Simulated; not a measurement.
Neutral curium inside a hard spherical wall (all orbitals vanish at R), configuration held at [Rn] 5f7 6d1 7s2 and not refilled when levels cross. Method: scalar-relativistic Kohn-Sham, LDA (Slater exchange, VWN5 correlation), spin-unpolarised, spherical densities, finite nucleus; Fermi nuclear charge, rms radius 5.8153 fm; computed with a radial shooting solver on a logarithmic mesh with Libxc functionals. Eigenvalues in eV, with the zero of energy where the potential of the charges vanishes at infinity; a dash marks a level that is unbound or too diffuse for the functional's potential to be trusted. A positive occupied level is held by the wall or, in an anion where self-interaction has pushed it up, behind a barrier. The pressure on the wall is -dE/dV.

R (bohr) = free: E (hartree) -31184.1090; kinetic (hartree) 37301.845; e(6p) -26.126; e(5f) -6.950; e(7s) -4.692; e(6d) -2.186; e(7p, empty) -1.184; e(7d, empty) -; pressure (GPa) 0
R (bohr) = 15: E (hartree) -31184.1090; kinetic (hartree) 37301.845; e(6p) -26.123; e(5f) -6.947; e(7s) -4.691; e(6d) -2.184; e(7p, empty) -1.170; e(7d, empty) 1.212; pressure (GPa) 0.000127
R (bohr) = 10: E (hartree) -31184.1073; kinetic (hartree) 37301.862; e(6p) -25.996; e(5f) -6.819; e(7s) -4.594; e(6d) -2.069; e(7p, empty) -0.855; e(7d, empty) 3.144; pressure (GPa) 0.0422
R (bohr) = 8: E (hartree) -31184.0955; kinetic (hartree) 37301.949; e(6p) -25.547; e(5f) -6.364; e(7s) -4.203; e(6d) -1.652; e(7p, empty) 0.026; e(7d, empty) 5.909; pressure (GPa) 0.501
R (bohr) = 6: E (hartree) -31184.0052; kinetic (hartree) 37302.441; e(6p) -23.914; e(5f) -4.674; e(7s) -2.295; e(6d) 0.034; e(7p, empty) 3.596; e(7d, empty) 13.853; pressure (GPa) 6.99
R (bohr) = 3.5: E (hartree) -31182.1381; kinetic (hartree) 37310.585; e(6p) -13.640; e(5f) 6.840; e(7s) 20.671; e(6d) 14.228; e(7p, empty) 38.545; e(7d, empty) 67.051; pressure (GPa) 549
R (bohr) = 3: E (hartree) -31179.8062; kinetic (hartree) 37320.284; e(6p) -5.384; e(5f) 15.697; e(7s) 42.767; e(6d) 26.314; e(7p, empty) 68.058; e(7d, empty) 105.41; pressure (GPa) 1870
R (bohr) = 2.5: E (hartree) -31173.5642; kinetic (hartree) 37344.490; e(6p) 12.854; e(5f) 33.049; e(7s) 91.887; e(6d) 52.609; e(7p, empty) 129.18; e(7d, empty) 179.93; pressure (GPa) 7590
R (bohr) = 2: E (hartree) -31154.1762; kinetic (hartree) 37413.609; e(6p) 60.938; e(5f) 70.360; e(7s) 213.16; e(6d) 118.99; e(7p, empty) 271.50; e(7d, empty) 343.38; pressure (GPa) 39800

Time and hardware: 9 timed runs behind this took 0.22 to 0.26 s of wall time each (median 0.23 s), on one thread (processor not recorded).
